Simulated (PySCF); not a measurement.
**Ra⁺: excitation energy**

Ra⁺ [Rn] 7s1 (2S) → Ra⁺ [Rn] 7p1 (2P), as a difference of total energies. Computed with PySCF 2.14 in aug-cc-pVTZ-X2C (10s9p7d4f, 100 functions), with scalar relativity by spin-free X2C-1e. The calculations carry no spin-orbit coupling.

```csv
method,excitation energy (eV)
UHF,2.724
B3LYP,2.932
r2SCAN0,2.808
```

Which method comes closest to the reference value, and which is furthest?

The reference is 3.049 eV (measured; NIST levels, between the centres of gravity of the two terms). Closest: B3LYP (error -0.117 eV); furthest: UHF (error -0.325 eV).
